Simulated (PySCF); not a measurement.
## Vertical ionisation of several complexes

Computed with PySCF 2.14.0, PBE0, def2-SVP on the ligands and scalar-relativistic core potentials on the metal (def2; Stuttgart 1997 for actinides; CRENBL for Ra), no spin-orbit coupling, vacuum. One electron is taken off at the relaxed geometry; the lower of the one or two spin states computed is given. Charges are Mulliken's.

```json
{"compound": "[Pb(CH3)2]2+", "state": "singlet", "point group": "D3h", "M–first ligand (Å)": "2.227", "ionisation energy (eV)": "21.94", "−ε(HOMO) (eV)": "19.75", "state after": "doublet", "change of charge on M (e)": "0.30", "spin on M after (e)": "0.26"}
{"compound": "[CeF2]2+", "state": "singlet", "point group": "D∞h", "M–first ligand (Å)": "1.866", "ionisation energy (eV)": "27.50", "−ε(HOMO) (eV)": "24.39", "state after": "doublet", "change of charge on M (e)": "0.44", "spin on M after (e)": "0.33"}
{"compound": "[Hg(H2O)]2+", "state": "singlet", "point group": "Cs", "M–first ligand (Å)": "2.098", "ionisation energy (eV)": "26.22", "−ε(HOMO) (eV)": "23.29", "state after": "doublet", "change of charge on M (e)": "0.33", "spin on M after (e)": "0.04"}
{"compound": "[Ra(NH3)]2+", "state": "singlet", "point group": "C3v", "M–first ligand (Å)": "2.834", "ionisation energy (eV)": "21.41", "−ε(HOMO) (eV)": "18.48", "state after": "doublet", "change of charge on M (e)": "0.17", "spin on M after (e)": "0.03"}
{"compound": "[No(PH3)]2+", "state": "singlet", "point group": "C3v", "M–first ligand (Å)": "2.928", "ionisation energy (eV)": "20.72", "−ε(HOMO) (eV)": "18.34", "state after": "doublet", "change of charge on M (e)": "0.27", "spin on M after (e)": "0.15"}
```

What follows for compound [HfI2]2+, state singlet, point group C2v, M–first ligand (Å) 2.555?

ionisation energy (eV): 19.51, −ε(HOMO) (eV): 17.58, state after: doublet, change of charge on M (e): 0.19, spin on M after (e): -0.30.

One start shape was tried for each compound. Distances are means of the shortest metal–ligand contacts. Open shells may have lower solutions than those found. Where the spin on M lies well between 0 and 1 the hole is shared, which such functionals overdo.

Cost: 21 timed runs behind this (inputs of 3 to 9 atoms) needed 0.7 to 68 s of wall time each (median 8 s), on 2 threads of various Arm Neoverse and Intel Xeon processors. The hosts were shared with other jobs.
